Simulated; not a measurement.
Species: La I. Configuration: [Xe] 5d1 6s2 (the NIST ground configuration). Calculated with a radial shooting solver on a logarithmic mesh with Libxc functionals: scalar-relativistic Kohn-Sham, PBE, spin-polarised, spherical densities, point nucleus; open shells are filled with parallel spins first (spin-orbit coupling, left out, can overturn this in heavy ions).

Radial electron density D(r) = 4 pi r^2 rho(r):

r (bohr)  D(r) (e/bohr)    spin D(r)
0.002288          10.07  -0.00000790
0.002685          12.87   -0.0000102
0.00315           16.32   -0.0000131
0.003697          20.51   -0.0000167
0.004304          25.23   -0.0000211
0.005051          30.98   -0.0000269
0.005927          37.50   -0.0000343
0.006956          44.62   -0.0000439
0.008162          52.05   -0.0000568
0.009579          59.34   -0.0000747
0.01115           65.59   -0.0000986
0.01309           70.82    -0.000135
0.01536           74.03    -0.000188
0.01802           74.82    -0.000264
0.02115           73.25    -0.000371
0.02482           70.11    -0.000509
0.02912           66.89    -0.000663
0.0339            65.57    -0.000782
0.03979           67.75    -0.000775
0.04669           74.28    -0.000437
0.05479           83.88     0.000548
0.0643            93.22      0.00260
0.07546           97.98      0.00613
0.08784           95.64       0.0110
0.1031            86.78       0.0176
0.121             76.47       0.0243
0.142             71.39       0.0290
0.1666            74.60       0.0294
0.1955            81.84       0.0236
0.2276            83.92       0.0136
0.2671            74.51      0.00289
0.3134            55.62    -0.000239
0.3678            37.62       0.0106
0.4316            29.68       0.0347
0.5065            31.45       0.0607
0.5897            34.58       0.0704
0.692             32.41       0.0537
0.812             24.62       0.0179
0.9529            16.13     -0.00742
1.118             10.79       0.0122
1.312             8.604       0.0931
1.54              7.482        0.218
1.793             6.050        0.333
2.104             4.162        0.401
2.469             2.536        0.396
2.897             1.543        0.336
3.4               1.068        0.252
3.99             0.8181        0.166
4.645            0.6095       0.0946
5.451            0.3836       0.0419
6.397            0.1967       0.0135
7.507           0.08103      0.00242
8.809           0.02615    -0.000266
10.34          0.006323    -0.000335
12.03          0.001210    -0.000116
14.12         0.0001489   -0.0000213

D(r) has 4 maxima, at r = 0.0175, 0.0773, 0.219, 0.609 bohr, and minima at 0.0336, 0.144, 0.446 bohr, inside which lie 1.96, 11.17, 28.91 electrons.

The run behind this took 0.35 s of wall time on one thread of Arm Neoverse N1. The host was shared with other jobs, which can slow a run.
